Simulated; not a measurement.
The numbers below are computed, except where a source is named.
Fe IV, 23 electrons, occupied as [Ar] 3d5.

Level of theory: Dirac Kohn-Sham, LDA (Slater exchange, Perdew-Wang correlation), spin-unpolarised, spherical densities, point nucleus; open shells are shared between the two j in proportion to 2j + 1 (a radial shooting solver on a logarithmic mesh with Libxc functionals).

Energy parts (hartree):
part                       energy
total                 -1268.01010
kinetic                1285.13085
electron-nucleus      -3005.70223
Hartree                 504.82208
exchange-correlation    -52.26079

Orbitals (lengths in bohr, moments of r in powers of bohr; <r^-3> diverges for s and p1/2):
| orbital | occ. | eigenvalue (hartree) | <1/r> | <r> | <r^-3> | small-component weight |
|---|---|---|---|---|---|---|
| 1s1/2 | 2 | -257.9757 | 25.93 | 0.05855 | - | 8.72e-03 |
| 2s1/2 | 2 | -31.45462 | 5.567 | 0.2674 | - | 1.60e-03 |
| 2p1/2 | 2 | -27.35422 | 5.521 | 0.2337 | - | 1.58e-03 |
| 2p3/2 | 4 | -26.89673 | 5.423 | 0.2368 | 468.4 | 1.56e-03 |
| 3s1/2 | 2 | -4.80288 | 1.764 | 0.8058 | - | 3.55e-04 |
| 3p1/2 | 2 | -3.59978 | 1.644 | 0.8399 | - | 3.17e-04 |
| 3p3/2 | 4 | -3.54127 | 1.621 | 0.8488 | 60.30 | 3.12e-04 |
| 3d3/2 | 2 | -1.60312 | 1.317 | 0.9859 | 5.797 | 2.17e-04 |
| 3d5/2 | 3 | -1.59653 | 1.312 | 0.9895 | 5.700 | 2.16e-04 |

The highest occupied level is 3d5/2 at -43.444 eV. The density falls to 0.001 e/bohr^3 at r = 2.74 bohr.

Run on one thread of a shared host, so times are rough (Intel(R) Xeon(R) Platinum 8375C CPU @ 2.90GHz): 0.09 s of CPU time, 0.09 s wall, 15 iterations on 2476 mesh points.
